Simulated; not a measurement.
Values are calculated unless marked as measured or tabulated.
Ionisation ladder of berkelium, from Bk XXIII to Bk XLIV. Each ion is in the ground configuration listed by NIST, and IE = E(next ion) - E(this ion). Code: a radial shooting solver on a logarithmic mesh with Libxc functionals. Model: Dirac Kohn-Sham, PBE, spin-unpolarised, spherical densities, point nucleus; open shells are shared between the two j in proportion to 2j + 1.

species,configuration,"IE, Delta-SCF (eV)",-e(HOMO) (eV),HOMO,<r> HOMO (bohr),"IE, NIST (eV)",kind,error (eV)
Bk XXIII,[Xe] 4f14 5d7,596.61,574.96,5d5/2,0.722,590,theory,+6.6
Bk XXIV,[Xe] 4f14 5d6,628.32,606.34,5d5/2,0.715,621,theory,+7.3
Bk XXV,[Xe] 4f14 5d5,660.42,638.10,5d5/2,0.709,652,theory,+8.4
Bk XXVI,[Xe] 4f14 5d4,692.88,670.24,5d5/2,0.702,700,theory,-7.1
Bk XXVII,[Xe] 4f14 5d3,725.70,702.74,5d5/2,0.696,733,theory,-7.3
Bk XXVIII,[Xe] 4f14 5d2,758.87,735.58,5d5/2,0.690,768,theory,-9.1
Bk XXIX,[Xe] 4f14 5d1,792.36,768.76,5d5/2,0.684,800,theory,-7.6
Bk XXX,[Xe] 4f14,987.71,937.03,5p3/2,0.637,960,theory,+27.7
Bk XXXI,[Kr] 4d10 4f14 5s2 5p5,1024.7,973.32,5p3/2,0.633,1000,theory,+24.7
Bk XXXII,[Kr] 4d10 4f14 5s2 5p4,1061.9,1009.9,5p3/2,0.629,1040,theory,+21.9
Bk XXXIII,[Kr] 4d10 4f14 5s2 5p3,1099.4,1046.6,5p3/2,0.624,1080,theory,+19.4
Bk XXXIV,[Kr] 4d10 4f14 5s2 5p2,1137.1,1083.6,5p3/2,0.620,1200,theory,-62.9
Bk XXXV,[Kr] 4d10 4f14 5s2 5p1,1175.0,1120.9,5p3/2,0.616,1240,theory,-65.0
Bk XXXVI,[Kr] 4d10 4f14 5s2,1364.5,1343.8,5s1/2,0.552,1360,theory,+4.5
Bk XXXVII,[Kr] 4d10 4f14 5s1,1406.1,1385.2,5s1/2,0.549,1410,theory,-3.9
Bk XXXVIII,[Kr] 4d10 4f14,1670.6,1628.2,4f7/2,0.309,1550,theory,+120.6
Bk XXXIX,[Kr] 4d10 4f13,1741.7,1698.5,4f7/2,0.306,1630,theory,+111.7
Bk XL,[Kr] 4d10 4f12,1813.8,1770.0,4f7/2,0.303,1720,theory,+93.8
Bk XLI,[Kr] 4d10 4f11,1887.1,1842.5,4f7/2,0.300,1800,theory,+87.1
Bk XLII,[Kr] 4d10 4f10,1961.4,1916.1,4f7/2,0.297,1890,theory,+71.4
Bk XLIII,[Kr] 4d10 4f9,2036.7,1990.8,4f7/2,0.295,1970,theory,+66.7
Bk XLIV,[Kr] 4d10 4f8,2113.1,2066.4,4f7/2,0.292,2050,theory,+63.1

Reference values: NIST Atomic Spectra Database (exp. = measured, semi-emp. = semi-empirical, theory = theoretical value adopted there). The ionisation energy per charge of the ion left behind rises most, in proportion, at Bk XXX ([Xe] 4f14), from 27.323 to 32.924 eV. Spin polarisation and multiplet splitting are left out, so open shells lie too high by an amount that depends on their filling. Sharing an open shell by 2j + 1 raises it above the true ground level by a part of the spin-orbit splitting, which enters the differences from NIST.

Beside tabulated values, note that spin-unpolarised runs miss the spin-polarisation part of the exchange energy of open shells.

Run times: 23 timed runs behind this needed 0.11 to 0.16 s of wall time each (median 0.13 s), on one thread (processor not recorded).
